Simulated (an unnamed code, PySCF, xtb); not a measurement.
Gas-phase reaction R1 → P1, each structure at its B3LYP-D3(BJ)/def2-TZVP stationary point, reached from a drawn start; harmonic modes at that level show minima.
R1, BClH6OSi (SMILES BO[SiH3].Cl) (charge 0, multiplicity 1):
```xyz
10

Si    -1.3521     0.2814     0.3128
O      0.2790     0.0234     0.0184
B      1.3973     0.5690     0.5563
H     -1.9291    -1.0057     0.7425
H     -1.9605     0.7304    -0.9532
H     -1.4959     1.3077     1.3663
H      1.2976     1.4008     1.4101
H      2.4509     0.1898     0.1482
Cl     0.6900    -2.2004    -2.2636
H      0.6227    -1.2963    -1.3379
```
P1, BClH6OSi (SMILES BO.[SiH3]Cl) (charge 0, multiplicity 1):
```xyz
10

Si    -0.61413     0.28850     1.80661
Cl     1.36551    -0.32446     1.60168
H     -1.44449    -0.56915     0.94317
H     -0.69906     1.70252     1.40336
H     -0.97516     0.11808     3.22634
O      1.05196    -1.01847    -1.65643
B      0.23904    -0.02964    -2.07279
H      1.30306    -0.94904    -0.72427
H     -0.11513     0.83057    -1.31516
H     -0.11160    -0.04890    -3.21250
```

```json
[
 {"level": "GFN2-xTB", "reaction energy (kcal/mol)": "6.07", "minus MP2/CBS(aug-cc-pV(T+d)Z, aug-cc-pV(Q+d)Z) + ΔCCSD(T)/aug-cc-pV(T+d)Z": "7.73"},
 {"level": "HF/aug-cc-pV(Q+d)Z", "reaction energy (kcal/mol)": "0.00", "minus MP2/CBS(aug-cc-pV(T+d)Z, aug-cc-pV(Q+d)Z) + ΔCCSD(T)/aug-cc-pV(T+d)Z": "1.66"},
 {"level": "PBE/def2-TZVPPD", "reaction energy (kcal/mol)": "-4.18", "minus MP2/CBS(aug-cc-pV(T+d)Z, aug-cc-pV(Q+d)Z) + ΔCCSD(T)/aug-cc-pV(T+d)Z": "-2.53"},
 {"level": "PBE-D3(BJ)/def2-TZVPPD", "reaction energy (kcal/mol)": "-4.26", "minus MP2/CBS(aug-cc-pV(T+d)Z, aug-cc-pV(Q+d)Z) + ΔCCSD(T)/aug-cc-pV(T+d)Z": "-2.61"},
 {"level": "BLYP/def2-TZVPPD", "reaction energy (kcal/mol)": "-1.78", "minus MP2/CBS(aug-cc-pV(T+d)Z, aug-cc-pV(Q+d)Z) + ΔCCSD(T)/aug-cc-pV(T+d)Z": "-0.13"},
 {"level": "revPBE/def2-TZVPPD", "reaction energy (kcal/mol)": "-4.52", "minus MP2/CBS(aug-cc-pV(T+d)Z, aug-cc-pV(Q+d)Z) + ΔCCSD(T)/aug-cc-pV(T+d)Z": "-2.87"},
 {"level": "revPBE-D3(BJ)/def2-TZVPPD", "reaction energy (kcal/mol)": "-4.69", "minus MP2/CBS(aug-cc-pV(T+d)Z, aug-cc-pV(Q+d)Z) + ΔCCSD(T)/aug-cc-pV(T+d)Z": "-3.04"},
 {"level": "revPBE-D4/def2-TZVPPD", "reaction energy (kcal/mol)": "-3.92", "minus MP2/CBS(aug-cc-pV(T+d)Z, aug-cc-pV(Q+d)Z) + ΔCCSD(T)/aug-cc-pV(T+d)Z": "-2.27"},
 {"level": "r2SCAN-D4/def2-TZVPPD", "reaction energy (kcal/mol)": "-2.81", "minus MP2/CBS(aug-cc-pV(T+d)Z, aug-cc-pV(Q+d)Z) + ΔCCSD(T)/aug-cc-pV(T+d)Z": "-1.16"},
 {"level": "B97M-V/def2-TZVPPD", "reaction energy (kcal/mol)": "-2.63", "minus MP2/CBS(aug-cc-pV(T+d)Z, aug-cc-pV(Q+d)Z) + ΔCCSD(T)/aug-cc-pV(T+d)Z": "-0.97"},
 {"level": "PBE0/def2-TZVPPD", "reaction energy (kcal/mol)": "-3.73", "minus MP2/CBS(aug-cc-pV(T+d)Z, aug-cc-pV(Q+d)Z) + ΔCCSD(T)/aug-cc-pV(T+d)Z": "-2.08"},
 {"level": "PBE0-D3(BJ)/def2-TZVPPD", "reaction energy (kcal/mol)": "-3.80", "minus MP2/CBS(aug-cc-pV(T+d)Z, aug-cc-pV(Q+d)Z) + ΔCCSD(T)/aug-cc-pV(T+d)Z": "-2.15"},
 {"level": "PBE0-D4/def2-TZVPPD", "reaction energy (kcal/mol)": "-3.67", "minus MP2/CBS(aug-cc-pV(T+d)Z, aug-cc-pV(Q+d)Z) + ΔCCSD(T)/aug-cc-pV(T+d)Z": "-2.01"},
 {"level": "BHLYP/def2-TZVPPD", "reaction energy (kcal/mol)": "-0.83", "minus MP2/CBS(aug-cc-pV(T+d)Z, aug-cc-pV(Q+d)Z) + ΔCCSD(T)/aug-cc-pV(T+d)Z": "0.82"},
 {"level": "CAM-B3LYP-D4/def2-TZVPPD", "reaction energy (kcal/mol)": "-0.62", "minus MP2/CBS(aug-cc-pV(T+d)Z, aug-cc-pV(Q+d)Z) + ΔCCSD(T)/aug-cc-pV(T+d)Z": "1.04"},
 {"level": "B2PLYP/def2-TZVPPD", "reaction energy (kcal/mol)": "-1.23", "minus MP2/CBS(aug-cc-pV(T+d)Z, aug-cc-pV(Q+d)Z) + ΔCCSD(T)/aug-cc-pV(T+d)Z": "0.42"},
 {"level": "B2PLYP-D4/def2-TZVPPD", "reaction energy (kcal/mol)": "-1.17", "minus MP2/CBS(aug-cc-pV(T+d)Z, aug-cc-pV(Q+d)Z) + ΔCCSD(T)/aug-cc-pV(T+d)Z": "0.48"},
 {"level": "SCS-MP2/aug-cc-pV(T+d)Z", "reaction energy (kcal/mol)": "-0.32", "minus MP2/CBS(aug-cc-pV(T+d)Z, aug-cc-pV(Q+d)Z) + ΔCCSD(T)/aug-cc-pV(T+d)Z": "1.33"},
 {"level": "CCSD/aug-cc-pV(T+d)Z", "reaction energy (kcal/mol)": "-0.47", "minus MP2/CBS(aug-cc-pV(T+d)Z, aug-cc-pV(Q+d)Z) + ΔCCSD(T)/aug-cc-pV(T+d)Z": "1.18"},
 {"level": "MP2/CBS(aug-cc-pV(T+d)Z, aug-cc-pV(Q+d)Z) + ΔCCSD(T)/aug-cc-pV(T+d)Z", "reaction energy (kcal/mol)": "-1.65", "minus MP2/CBS(aug-cc-pV(T+d)Z, aug-cc-pV(Q+d)Z) + ΔCCSD(T)/aug-cc-pV(T+d)Z": "0.00"}
]
```

 The comparison column counts from a level with limits of its own.

P less R. No zero-point or thermal terms. One arrangement of each flexible species, with no search for the lowest. No counterpoise correction.

Cores are frozen in the correlated methods. CBS(a, b) extrapolates the correlation energy as X⁻³ and adds the Hartree–Fock energy of set b.

Codes used: unnamed code (Gaussian orbitals); PySCF for the D3/D4 terms; xtb for the GFN methods. No computed number here is a measurement.

The unnamed code is a first-principles code.
